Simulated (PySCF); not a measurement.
Isomers of C5H9NO, mass 99.068 u with the commonest isotopes. Level of theory: PBE0/def2-SVPD in PySCF (dipole) on a GFN2-xTB geometry, gas phase. One conformer each, none proved a minimum here; rigid rotors.

Question: Order these by rotational constant A, largest first.
A. `[H]/[N:5]=[C:4]1\[CH2:3][C@@H:2]([CH3:1])[C@H:6]1[OH:7]` with C4–C6–O7–H -22°, C1–C2–C3–C4 -99°, C2–C3–C4–N5 151°, C3–C4–C6–O7 140°, C1–C2–C6–C4 99°
B. `[CH3:1][NH:2][C:3](=[O:4])[CH:5]1[CH2:6][CH2:7]1` with C1–N2–C3–O4 0°, N2–C3–C5–C6 -146°
C. `[CH2:1]=[CH:2][C:3](=[O:4])[N:5]([CH3:6])[CH3:7]` with C1–C2–C3–O4 28°, C2–C3–N5–C6 4°
D. `[CH3:1][C:2](=[O:3])[N:4]1[CH2:5][C@@H:6]1[CH3:7]` with C1–C2–N4–C5 -145°
E. `[OH:1][CH2:2][C@@H:3]1[CH2:4][CH:5]=[N:6][CH2:7]1` with H–O1–C2–C3 -59°, O1–C2–C3–C4 -59°, C2–C3–C4–C5 -108°, C3–C4–C5–N6 -8°, C5–N6–C7–C3 7°, C2–C3–C7–N6 107°

Answer: B (7141 MHz), E (5709 MHz), D (4961 MHz), C (4712 MHz), A (3527 MHz).

Question: Order these by dipole moment, largest first.
A. `[CH3:1][C:2](=[O:3])[N:4]1[CH2:5][C@@H:6]1[CH3:7]` with C1–C2–N4–C5 -145°
B. `[OH:1][CH2:2][C@@H:3]1[CH2:4][CH:5]=[N:6][CH2:7]1` with H–O1–C2–C3 -59°, O1–C2–C3–C4 -59°, C2–C3–C4–C5 -108°, C3–C4–C5–N6 -8°, C5–N6–C7–C3 7°, C2–C3–C7–N6 107°
C. `[CH3:1][C:2](=[O:3])[N:4]=[C:5]([CH3:6])[CH3:7]` with C1–C2–N4–C5 110°
D. `[CH2:1]=[CH:2][C:3](=[O:4])[N:5]([CH3:6])[CH3:7]` with C1–C2–C3–O4 28°, C2–C3–N5–C6 4°
E. `[H]/[N:5]=[C:4]1\[CH2:3][C@@H:2]([CH3:1])[C@H:6]1[OH:7]` with C4–C6–O7–H -22°, C1–C2–C3–C4 -99°, C2–C3–C4–N5 151°, C3–C4–C6–O7 140°, C1–C2–C6–C4 99°

Answer: C (4.31 D), A (4.18 D), D (3.77 D), E (3.05 D), B (2.32 D).

Question: Order these by out-of-plane moment Σ m c² = (Ia + Ib − Ic)/2, smallest first.
A. `[CH3:1][C:2](=[O:3])[N:4]=[C:5]([CH3:6])[CH3:7]` with C1–C2–N4–C5 110°
B. `[CH3:1][C:2](=[O:3])[N:4]1[CH2:5][C@@H:6]1[CH3:7]` with C1–C2–N4–C5 -145°
C. `[H]/[N:5]=[C:4]1\[CH2:3][C@@H:2]([CH3:1])[C@H:6]1[OH:7]` with C4–C6–O7–H -22°, C1–C2–C3–C4 -99°, C2–C3–C4–N5 151°, C3–C4–C6–O7 140°, C1–C2–C6–C4 99°
D. `[OH:1][CH2:2][C@@H:3]1[CH2:4][CH:5]=[N:6][CH2:7]1` with H–O1–C2–C3 -59°, O1–C2–C3–C4 -59°, C2–C3–C4–C5 -108°, C3–C4–C5–N6 -8°, C5–N6–C7–C3 7°, C2–C3–C7–N6 107°
E. `[CH2:1]=[CH:2][C:3](=[O:4])[N:5]([CH3:6])[CH3:7]` with C1–C2–C3–O4 28°, C2–C3–N5–C6 4°
F. `[CH3:1][NH:2][C:3](=[O:4])[CH:5]1[CH2:6][CH2:7]1` with C1–N2–C3–O4 0°, N2–C3–C5–C6 -146°

Answer: E (5.53 u·Å²), B (12.63 u·Å²), D (20.64 u·Å²), F (21.24 u·Å²), C (32.77 u·Å²), A (43.41 u·Å²).

```tsv
SMILES	point group	Ia (u·Å²)	Ib (u·Å²)	Ic (u·Å²)	κ	μa (D)	μb (D)	μc (D)
[H]/N=C1\C[C@@H](C)[C@H]1O	C1	143.28	186.83	264.58	-0.02	1.02	2.87	0.14
C=CC(=O)N(C)C	C1	107.26	247.38	343.58	-0.65	1.39	3.50	0.12
CNC(=O)C1CC1	Cs	70.77	319.70	347.99	-0.95	0.50	3.61	0.01
CC(=O)N=C(C)C	C1	106.63	313.66	333.48	-0.94	3.25	1.01	2.64
OC[C@@H]1CC=NC1	C1	88.52	262.58	309.82	-0.86	1.10	0.09	2.04
CC(=O)N1C[C@@H]1C	C1	101.87	261.63	338.25	-0.75	3.59	1.86	1.08
```

Cost: 6 timed runs behind this (TDDFT PBE0/def2-SVPD; inputs of 16 atoms) took 25 to 70 s of wall time each (median 34 s), on one thread of Arm Neoverse N1 or Arm Neoverse V2 (where recorded). Some hosts were shared with other jobs.
